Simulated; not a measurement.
`CCBO` + `[CH3][AlH][I]` → `CC[BH][AlH][CH3]` + `OI`  (formal exchange of groups at a B–O bond)

Program: an electronic-structure code. Geometries: PBE0-D4/def2-TZVP. ΔE: electronic, gas phase. CCSD(T)/CBS adds triple-zeta CCSD(T) − MP2 to the extrapolated MP2 energy (def2 sets, frozen cores). Functionals use def2-TZVPP. B3LYP here is the variant with VWN-RPA as its local correlation; programs differ in this. Elements past krypton have def2 core potentials. For I outer-core shells are correlated without core-valence functions, which leaves a few kJ/mol of doubt a bond. One conformer a species, not always the lowest.

| level | ΔE (eV) | difference from CCSD(T)/CBS |
| --- | --- | --- |
| PBE-D4 | 4.90 | -0.24 |
| r2SCAN-D4 | 5.17 | 0.03 |
| PBE0-D4 | 5.12 | -0.02 |
| B3LYP-D4 | 5.03 | -0.11 |
| ωB97M-V | 5.18 | 0.04 |
| PBE | 4.92 | -0.22 |
| PBE0 | 5.13 | -0.01 |
| B3LYP | 5.06 | -0.08 |
| HF/def2-TZVPP | 5.48 | 0.34 |
| CCSD/def2-TZVPP | 5.20 | 0.06 |
| CCSD(T)/def2-TZVPP | 5.16 | 0.02 |
| HF/def2-QZVPP | 5.44 | 0.30 |
| MP2/def2-QZVPP | 5.36 | 0.22 |
| HF/CBS(def2) | 5.43 | 0.29 |
| MP2/CBS(def2) | 5.37 | 0.23 |
| CCSD/CBS(def2) | 5.18 | 0.04 |
| CCSD(T)/CBS | 5.14 | 0 |

Largest T1 diagnostic among the species: 0.011.

From PBE to PBE0 (25 % exact exchange), in def2-TZVPP and without D4, ΔE moves by +0.22 eV. In def2-TZVPP, CCSD(T) changes the Hartree–Fock value by −0.32 eV (the triples alone add −0.04 eV) and MP2 changes it by −0.09 eV.

CCSD(T)/CBS has its own doubt, a few kJ/mol and more with outer-core shells, so smaller differences from it don't rank the levels.

Wall times of runs on species here (3 to 15 atoms): PBE-D4/def2-TZVPP single point (4 runs), 0.5 to 6.5 s each; B3LYP-D4/def2-TZVPP single point (4 runs), 0.6 to 9.5 s each; PBE0-D4/def2-TZVP relaxation (4 runs), 2.6 to 93 s each; CCSD(T)/def2-TZVPP single point (4 runs), 1.9 s to 19 min each. They ran on 2 to 4 threads of Arm Neoverse V1 (where recorded). Some hosts were shared, and the program was a development build.
